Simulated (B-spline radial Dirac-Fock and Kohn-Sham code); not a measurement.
## Form factor and incoherent scattering function of Pu²⁵⁺

System: the Pu²⁵⁺ ion, configuration 1s2 2s2 2p6 3s2 3p6 3d10 4s2 4p6 4d10 4f14 5s2 5p6 5d1.

Calculated with a radial finite-basis atomic code, using relativistic Hartree-Fock (Dirac-Fock) wave functions, averaged over the configuration. f₀ is the Fourier transform of the spherical electron density, S the Waller-Hartree incoherent function, and s = sin θ/λ.

| s (Å⁻¹) | f₀ | S |
| --- | --- | --- |
| 0 | 69.000 | 0.000 |
| 0.09 | 68.471 | 0.452 |
| 0.11 | 68.213 | 0.670 |
| 0.14 | 67.734 | 1.070 |
| 0.17 | 67.150 | 1.550 |
| 0.21 | 66.216 | 2.300 |
| 0.25 | 65.120 | 3.154 |
| 0.31 | 63.213 | 4.581 |
| 0.38 | 60.667 | 6.385 |
| 0.47 | 57.052 | 8.796 |
| 0.58 | 52.410 | 11.742 |
| 0.71 | 47.019 | 15.123 |
| 0.87 | 40.986 | 19.037 |
| 1.07 | 34.671 | 23.357 |
| 1.32 | 28.499 | 27.830 |
| 1.62 | 22.986 | 32.366 |
| 1.99 | 18.350 | 37.305 |
| 2.45 | 14.970 | 42.676 |
| 3.01 | 12.540 | 47.908 |
| 3.69 | 10.145 | 52.352 |
| 4.54 | 7.621 | 56.062 |
| 5.57 | 5.756 | 59.171 |
| 6.84 | 4.691 | 61.792 |

f₀ starts at the number of electrons, 69, and has fallen to half at s ≈ 1.08 Å⁻¹. The sum of ⟨r²⟩ over the electrons is 8.927 bohr².
